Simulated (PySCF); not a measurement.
All values below come from PySCF with PBE-D3(BJ)/def2-TZVP // PBE0-D3(BJ)/def2-SVP.

```python
import json, numpy as np
from pyscf import gto, dft
from fastk import lowrank_exchange
atoms = """
C     -2.189849    -0.980893     0.488880
C     -0.720232    -1.129449     0.121166
C      0.030656     0.169747    -0.242805
Si    -0.095946     1.458462     1.156259
Si    -0.687544     0.957233    -1.819120
C      1.518102    -0.129621    -0.557529
C      2.357875    -0.638396     0.608072
H     -2.785223    -0.554022    -0.332892
H     -2.329130    -0.327910     1.366267
H     -2.626982    -1.958695     0.740342
H     -0.624770    -1.836446    -0.724752
H     -0.199209    -1.612499     0.966088
H      0.031921     0.812891     2.501801
H     -1.403212     2.185284     1.120383
H      0.995849     2.469715     1.001082
H     -2.124096     1.347973    -1.687660
H     -0.559664    -0.015181    -2.953128
H      0.095712     2.188340    -2.154041
H      1.995992     0.780334    -0.960892
H      1.556474    -0.873426    -1.375573
H      3.391866    -0.829704     0.283733
H      2.404903     0.094737     1.429725
H      1.966509    -1.578473     1.024593
"""
def scf(charge, spin, dm0=None):
    mol = gto.M(atom=atoms, basis='def2-tzvp', ecp={}, charge=charge, spin=spin, verbose=4, max_memory=5040)
    mf = dft.KS(mol, xc='pbe').density_fit(auxbasis="def2-universal-jkfit")
    mf.disp = 'd3bj'
    mf.grids.level = 3
    mf.conv_tol = 1e-8
    mf.max_cycle = 60
    mf.kernel(dm0)
    if not mf.converged:
        mf = mf.newton().run(mf.mo_coeff, mf.mo_occ).undo_soscf()
    return mf
mf = scf(0, 0)
lowrank_exchange(mf)  # same exchange matrices as the stock routine, built faster for response steps
e, occ = np.ravel(mf.mo_energy), np.ravel(mf.mo_occ)
ev = 27.211386245988
occupied, empty = np.sort(e[occ > 0]) * ev, np.sort(e[occ == 0]) * ev
print("highest occupied levels (eV):", np.round(occupied[-6:], 3))
print("lowest empty levels (eV):", np.round(empty[:6], 3))
res = dict(converged=bool(mf.converged), energy=mf.e_tot, dispersion=float(mf.get_dispersion()) if mf.do_disp() else 0.0, nlc=bool(mf.do_nlc()), nao=mf.mol.nao, cycles=mf.cycles,
           occupied=occupied[-8:].tolist(), empty=empty[:8].tolist(), dipole=mf.dip_moment().tolist(), s2=float(mf.spin_square()[0]),
           mulliken=mf.mulliken_pop(verbose=3)[1].tolist(), meta_lowdin=mf.mulliken_meta(verbose=3)[1].tolist())
mf.grids = dft.gen_grid.Grids(mf.mol).set(level=1).build()  # coarser grid for the response steps
for singlet, n in ((True, 6), (False, 3)):
    td = mf.TDA(); td.singlet = singlet; td.nstates = n; td.conv_tol = 1e-4; td.kernel(); td.analyze(verbose=3)
    res["singlets" if singlet else "triplets"] = dict(e=(td.e * ev).tolist(), converged=np.ravel(td.converged).tolist(), f=td.oscillator_strength().tolist() if singlet else None)
dm = mf.make_rdm1()
res["vertical"] = []
for charge, spin in [(1, 1)]:
    ion = scf(charge, spin, np.array([dm / 2, dm / 2]) if dm.ndim == 2 else dm.sum(0))
    res["vertical"].append(dict(charge=charge, spin=spin, energy=ion.e_tot, converged=bool(ion.converged), s2=float(ion.spin_square()[0]), homo=float(np.ravel(ion.mo_energy)[np.ravel(ion.mo_occ) > 0].max() * ev)))
json.dump(res, open("result.json", "w"))
```

Output (fastk is a local helper that only speeds up exchange builds; the second block of atomic charges is the meta-Löwdin one):

```
nuclear repulsion = 482.07492509186
number of shells = 145
number of NR pGTOs = 484
number of NR cGTOs = 325
basis = def2-tzvp
ecp = {}

******** <class 'pyscf.df.df_jk.DFRKS'> ********
method = DFRKS
initial guess = minao
damping factor = 0
level_shift factor = 0
DIIS = <class 'pyscf.scf.diis.CDIIS'>
diis_start_cycle = 1
diis_space = 8
diis_damp = 0
SCF conv_tol = 1e-08
SCF conv_tol_grad = None
SCF max_cycles = 60
direct_scf = False
XC library pyscf.dft.libxc version 7.1.2
    S. Lehtola, C. Steigemann, M. J. T. Oliveira, and M. A. L. Marques,  SoftwareX 7, 1–5 (2018)
XC functionals = pbe
    J. P. Perdew, K. Burke, and M. Ernzerhof,  Phys. Rev. Lett. 77, 3865 (1996)
    J. P. Perdew, K. Burke, and M. Ernzerhof,  Phys. Rev. Lett. 78, 1396 (1997)
    J. P. Perdew, K. Burke, and M. Ernzerhof,  Phys. Rev. Lett. 77, 3865 (1996)
    J. P. Perdew, K. Burke, and M. Ernzerhof,  Phys. Rev. Lett. 78, 1396 (1997)
radial grids:
    Treutler-Ahlrichs [JCP 102, 346 (1995); DOI:10.1063/1.469408] (M4) radial grids

becke partition: Becke, JCP 88, 2547 (1988); DOI:10.1063/1.454033
grids dens level: 3
symmetrized grids: False
small_rho_cutoff = 0
Initial guess from minao.
tot grids = 265880
Calc dispersion correction with DFTD3.
Parameters: xc=pbe, version=d3bj, atm=False
init E= -778.537305226634
  HOMO = -0.312346045852689  LUMO = -0.0526405536998673  gap/eV = 7.06695
cycle= 1 E= -778.52938281763  delta_E= 0.00792  |g|= 0.653  |ddm|= 3.35
  HOMO = -0.158640525085134  LUMO = 0.0158798683161216  gap/eV = 4.74894
cycle= 2 E= -778.280500369908  delta_E= 0.249  |g|= 1.14  |ddm|=  1.8
  HOMO = -0.251132876961488  LUMO = -0.0108709504419074  gap/eV = 6.53786
cycle= 3 E= -778.636166651136  delta_E= -0.356  |g|= 0.17  |ddm|=  1.4
  HOMO = -0.236695037703473  LUMO = -0.00973192643779312  gap/eV = 6.17598
cycle= 4 E= -778.642833356328  delta_E= -0.00667  |g|= 0.0737  |ddm|= 0.199
  HOMO = -0.241701987105902  LUMO = -0.0117248405878142  gap/eV = 6.25800
cycle= 5 E= -778.644127055375  delta_E= -0.00129  |g|= 0.0148  |ddm|= 0.0585
  HOMO = -0.241551801841187  LUMO = -0.0113094084381157  gap/eV = 6.26521
cycle= 6 E= -778.644177340569  delta_E= -5.03e-05  |g|= 0.00487  |ddm|= 0.0174
  HOMO = -0.241562445193107  LUMO = -0.0113092914022523  gap/eV = 6.26551
cycle= 7 E= -778.644183815524  delta_E= -6.47e-06  |g|= 0.00102  |ddm|= 0.00509
  HOMO = -0.241477779610495  LUMO = -0.0112701684782085  gap/eV = 6.26427
cycle= 8 E= -778.644184067384  delta_E= -2.52e-07  |g|= 0.000271  |ddm|= 0.00116
  HOMO = -0.241487679628861  LUMO = -0.0112751066841003  gap/eV = 6.26440
cycle= 9 E= -778.64418408737  delta_E= -2e-08  |g|= 8.23e-05  |ddm|= 0.000357
  HOMO = -0.241493624891444  LUMO = -0.0112782520603535  gap/eV = 6.26448
cycle= 10 E= -778.644184089375  delta_E= -2e-09  |g|= 1.89e-05  |ddm|= 0.000119
  HOMO = -0.24149193958576  LUMO = -0.0112770647500901  gap/eV = 6.26447
Extra cycle  E= -778.644184089311  delta_E= 6.41e-11  |g|= 2.43e-05  |ddm|= 5.34e-05
converged SCF energy = -778.644184089311
highest occupied levels (eV): [-8.138 -8.065 -7.86  -7.806 -7.285 -6.571]
lowest empty levels (eV): [-0.307 -0.14   0.283  0.352  0.556  0.657]
Calc dispersion correction with DFTD3.
Parameters: xc=pbe, version=d3bj, atm=False
Dipole moment(X, Y, Z, Debye):  0.40369, -1.12043,  0.14273
 ** Mulliken atomic charges  **
charge of    0C =     -0.38047
charge of    1C =     -0.21352
charge of    2C =      0.04418
charge of    3Si =      0.00873
charge of    4Si =      0.07157
charge of    5C =     -0.18783
charge of    6C =     -0.38346
charge of    7H =      0.12713
charge of    8H =      0.13314
charge of    9H =      0.12253
charge of   10H =      0.09720
charge of   11H =      0.09664
charge of   12H =     -0.02049
charge of   13H =     -0.01307
charge of   14H =     -0.01964
charge of   15H =     -0.02211
charge of   16H =     -0.02794
charge of   17H =     -0.02255
charge of   18H =      0.11448
charge of   19H =      0.09835
charge of   20H =      0.12284
charge of   21H =      0.13400
charge of   22H =      0.12028
 ** Mulliken atomic charges  **
charge of    0C =     -0.34475
charge of    1C =     -0.19043
charge of    2C =     -0.35371
charge of    3Si =      0.38804
charge of    4Si =      0.40459
charge of    5C =     -0.19198
charge of    6C =     -0.34358
charge of    7H =      0.11465
charge of    8H =      0.11317
charge of    9H =      0.11933
charge of   10H =      0.10121
charge of   11H =      0.10465
charge of   12H =     -0.07958
charge of   13H =     -0.07853
charge of   14H =     -0.07834
charge of   15H =     -0.07983
charge of   16H =     -0.08112
charge of   17H =     -0.07916
charge of   18H =      0.10785
charge of   19H =      0.10292
charge of   20H =      0.11956
charge of   21H =      0.11298
charge of   22H =      0.11207
tot grids = 78280

******** <class 'pyscf.tdscf.rks.TDA'> for <class 'pyscf.df.df_jk.DFRKS'> ********
nstates = 6 singlet
deg_eia_thresh = 1.000e-03
wfnsym = None
conv_tol = 0.0001
eigh lindep = 1e-12
eigh level_shift = 0
eigh max_cycle = 100

Excitation energies (eV)
[6.40668945 6.58004916 6.97237775 6.99516006 7.09695712 7.19296555]

** Singlet excitation energies and oscillator strengths **
Excited State   1:      6.40669 eV    193.52 nm  f=0.0245
Excited State   2:      6.58005 eV    188.42 nm  f=0.0025
Excited State   3:      6.97238 eV    177.82 nm  f=0.0338
Excited State   4:      6.99516 eV    177.24 nm  f=0.0802
Excited State   5:      7.09696 eV    174.70 nm  f=0.0090
Excited State   6:      7.19297 eV    172.37 nm  f=0.0172

******** <class 'pyscf.tdscf.rks.TDA'> for <class 'pyscf.df.df_jk.DFRKS'> ********
nstates = 3 triplet
deg_eia_thresh = 1.000e-03
wfnsym = None
conv_tol = 0.0001
eigh lindep = 1e-12
eigh level_shift = 0
eigh max_cycle = 100

Excitation energies (eV)
[6.08110325 6.26080618 6.70214711]

** Triplet excitation energies and oscillator strengths **
Excited State   1:      6.08110 eV    203.88 nm  f=0.0000
Excited State   2:      6.26081 eV    198.03 nm  f=0.0000
Excited State   3:      6.70215 eV    184.99 nm  f=0.0000

nuclear repulsion = 482.07492509186
number of shells = 145
number of NR pGTOs = 484
number of NR cGTOs = 325
basis = def2-tzvp
ecp = {}

******** <class 'pyscf.df.df_jk.DFUKS'> ********
method = DFUKS
initial guess = minao
damping factor = 0
level_shift factor = 0
DIIS = <class 'pyscf.scf.diis.CDIIS'>
diis_start_cycle = 1
diis_space = 8
diis_damp = 0
SCF conv_tol = 1e-08
SCF conv_tol_grad = None
SCF max_cycles = 60
direct_scf = False
number electrons alpha = 37  beta = 36
XC library pyscf.dft.libxc version 7.1.2
    S. Lehtola, C. Steigemann, M. J. T. Oliveira, and M. A. L. Marques,  SoftwareX 7, 1–5 (2018)
XC functionals = pbe
    J. P. Perdew, K. Burke, and M. Ernzerhof,  Phys. Rev. Lett. 77, 3865 (1996)
    J. P. Perdew, K. Burke, and M. Ernzerhof,  Phys. Rev. Lett. 78, 1396 (1997)
    J. P. Perdew, K. Burke, and M. Ernzerhof,  Phys. Rev. Lett. 77, 3865 (1996)
    J. P. Perdew, K. Burke, and M. Ernzerhof,  Phys. Rev. Lett. 78, 1396 (1997)
radial grids:
    Treutler-Ahlrichs [JCP 102, 346 (1995); DOI:10.1063/1.469408] (M4) radial grids

becke partition: Becke, JCP 88, 2547 (1988); DOI:10.1063/1.454033
grids dens level: 3
symmetrized grids: False
small_rho_cutoff = 0
tot grids = 265880
Calc dispersion correction with DFTD3.
Parameters: xc=pbe, version=d3bj, atm=False
init E= -778.64418408931
  alpha nocc = 37  HOMO = -0.24149429259144  LUMO = -0.0112784383748026
  beta  nocc = 36  HOMO = -0.267734686108419  LUMO = -0.241494292591444

WARN: HOMO -0.24149429259144 >= LUMO -0.241494292591444

cycle= 1 E= -778.26430775147  delta_E= 0.38  |g|= 0.257  |ddm|= 0.509
  alpha nocc = 37  HOMO = -0.487518850265667  LUMO = -0.226742060169809
  beta  nocc = 36  HOMO = -0.492107057227837  LUMO = -0.485332575293784
  HOMO = -0.487518850266  LUMO = -0.485332575294  gap/eV = 0.05949
cycle= 2 E= -777.96691934824  delta_E= 0.297  |g|= 0.737  |ddm|= 0.972
  alpha nocc = 37  HOMO = -0.456388585951599  LUMO = -0.188415915212405
  beta  nocc = 36  HOMO = -0.457994242880891  LUMO = -0.438401855157211
  HOMO = -0.456388585952  LUMO = -0.438401855157  gap/eV = 0.48944
cycle= 3 E= -778.303595847153  delta_E= -0.337  |g|= 0.0897  |ddm|= 0.719
  alpha nocc = 37  HOMO = -0.448750820065844  LUMO = -0.175030154948969
  beta  nocc = 36  HOMO = -0.449817474673808  LUMO = -0.428484671845807
  HOMO = -0.448750820066  LUMO = -0.428484671846  gap/eV = 0.55147
cycle= 4 E= -778.308183216781  delta_E= -0.00459  |g|= 0.0456  |ddm|= 0.146
  alpha nocc = 37  HOMO = -0.448806968239792  LUMO = -0.174128334575233
  beta  nocc = 36  HOMO = -0.448437447929689  LUMO = -0.42644712990947
  HOMO = -0.44843744793  LUMO = -0.426447129909  gap/eV = 0.59839
cycle= 5 E= -778.308975292397  delta_E= -0.000792  |g|= 0.0276  |ddm|= 0.0597
  alpha nocc = 37  HOMO = -0.449669994031465  LUMO = -0.174946358371588
  beta  nocc = 36  HOMO = -0.449268860313941  LUMO = -0.426769082593029
  HOMO = -0.449268860314  LUMO = -0.426769082593  gap/eV = 0.61225
cycle= 6 E= -778.309405322135  delta_E= -0.00043  |g|= 0.0076  |ddm|= 0.0292
  alpha nocc = 37  HOMO = -0.450351252789679  LUMO = -0.175403660278343
  beta  nocc = 36  HOMO = -0.449711444939  LUMO = -0.427137759738056
  HOMO = -0.449711444939  LUMO = -0.427137759738  gap/eV = 0.61426
cycle= 7 E= -778.309435692177  delta_E= -3.04e-05  |g|= 0.00361  |ddm|= 0.00989
  alpha nocc = 37  HOMO = -0.450525042702014  LUMO = -0.175489434338136
  beta  nocc = 36  HOMO = -0.449802811455153  LUMO = -0.42718595964649
  HOMO = -0.449802811455  LUMO = -0.427185959646  gap/eV = 0.61544
cycle= 8 E= -778.309442138699  delta_E= -6.45e-06  |g|= 0.000888  |ddm|= 0.00288
  alpha nocc = 37  HOMO = -0.450626131645319  LUMO = -0.17547016031987
  beta  nocc = 36  HOMO = -0.449877069873326  LUMO = -0.427208204135205
  HOMO = -0.449877069873  LUMO = -0.427208204135  gap/eV = 0.61685
cycle= 9 E= -778.309442453251  delta_E= -3.15e-07  |g|= 0.000637  |ddm|= 0.00157
  alpha nocc = 37  HOMO = -0.450621861964749  LUMO = -0.175498914046985
  beta  nocc = 36  HOMO = -0.449867146537634  LUMO = -0.42720829366111
  HOMO = -0.449867146538  LUMO = -0.427208293661  gap/eV = 0.61658
cycle= 10 E= -778.309442704071  delta_E= -2.51e-07  |g|= 0.000162  |ddm|= 0.000794
  alpha nocc = 37  HOMO = -0.45061597287942  LUMO = -0.175490899683074
  beta  nocc = 36  HOMO = -0.449858385771953  LUMO = -0.427196536193353
  HOMO = -0.449858385772  LUMO = -0.427196536193  gap/eV = 0.61666
cycle= 11 E= -778.309442718882  delta_E= -1.48e-08  |g|= 5.72e-05  |ddm|= 0.000239
  alpha nocc = 37  HOMO = -0.450615075842257  LUMO = -0.175491740178281
  beta  nocc = 36  HOMO = -0.449858372746796  LUMO = -0.427196317277605
  HOMO = -0.449858372747  LUMO = -0.427196317278  gap/eV = 0.61667
cycle= 12 E= -778.309442720911  delta_E= -2.03e-09  |g|= 2.69e-05  |ddm|= 0.000101
  alpha nocc = 37  HOMO = -0.450619240826493  LUMO = -0.17549383029952
  beta  nocc = 36  HOMO = -0.449860817850491  LUMO = -0.427200116896799
  HOMO = -0.44986081785  LUMO = -0.427200116897  gap/eV = 0.61663
Extra cycle  E= -778.309442720158  delta_E= 7.54e-10  |g|= 4.36e-05  |ddm|= 8.38e-05
converged SCF energy = -778.309442720158  <S^2> = 0.75187048  2S+1 = 2.0018696
```

Cost: roughly 7 core-minutes.
